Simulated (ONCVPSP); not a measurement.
**einsteinium ONCV: all-electron and pseudo phase curves**

Es (Z = 99), optimised norm-conserving Vanderbilt (ONCV), made with ONCVPSP 4.0.1 (PBE, scalar-relativistic). Core [Xe] 4f14 5d10, reference 5f11 6s2 6p6 7s1.5 7p0.5. Waves: 6s+7s: rc 2.00 bohr, ncon 4, nbas 7, qcut 5.7 1/bohr, 2 projectors; 6p+7p: rc 3.15 bohr, ncon 4, nbas 8, qcut 4.1 1/bohr, 3 projectors, debl 3.6 Ha; d scattering state at 0.43 Ha: rc 2.75 bohr, ncon 4, nbas 7, qcut 3.4 1/bohr, 2 projectors, debl 3.3 Ha; 5f: rc 1.45 bohr, ncon 4, nbas 8, qcut 12.6 1/bohr, 2 projectors, debl 3.1 Ha. Local part: polynomial inside 1.35 bohr (lpopt 5, dvloc0 0 Ha). Core correction: polynomial model core, fcfact 0.35.

In the d channel the program set the typed energies aside and used 0.050, 3.350 Ha.

The phase is arctan(r·R′/R) of the radial function R(r), unwrapped; energies in Ha, scanned from -4 to 5 Ha. A pole is an energy at which the radial function vanishes at the test radius. The pseudo phase is shifted by a multiple of π to meet the all-electron one at the reference energy, and phase errors are pseudo minus all-electron; the curves can meet again beyond the range given. Levels narrower than the energy grid can be missing from the lists of poles.

```csv
channel,radius (bohr),reference energy (Ha),"poles, all-electron","poles, pseudo",unbroken range about the reference energy with phases within 0.05 rad,phase error 1 Ha above the reference energy (rad)
s,2.03,-0.17,"-1.84, 4.99","-1.84, 4.97",the whole range,+0.005
p,3.20,-0.05,"-0.89, 1.50","-0.89, 1.50, 4.85",below 5.0,-0.000
d,2.79,0.05,"0.57, 3.99","0.57, 3.99",the whole range,-0.000
f,1.47,-0.20,0.76,0.76,the whole range,+0.000
```

Phases in the p channel:

| E (Ha) | all-electron | pseudo |
| --- | --- | --- |
| -3.98 | 1.441 | 1.441 |
| -3.50 | 1.430 | 1.430 |
| -3.02 | 1.416 | 1.416 |
| -2.54 | 1.397 | 1.397 |
| -2.06 | 1.368 | 1.368 |
| -1.58 | 1.316 | 1.316 |
| -1.10 | 1.041 | 1.041 |
| -0.62 | -1.845 | -1.845 |
| -0.14 | -2.240 | -2.240 |
| 0.34 | -3.963 | -3.963 |
| 0.82 | -4.527 | -4.527 |
| 1.30 | -4.673 | -4.673 |
| 1.78 | -4.763 | -4.763 |
| 2.26 | -4.872 | -4.873 |
| 2.74 | -5.231 | -5.236 |
| 3.22 | -7.337 | -7.338 |
| 3.70 | -7.686 | -7.686 |
| 4.18 | -7.775 | -7.776 |
| 4.66 | -7.823 | -7.829 |

Cost: the ONCVPSP run behind this took 8.9 s of wall time on one thread (processor not recorded).
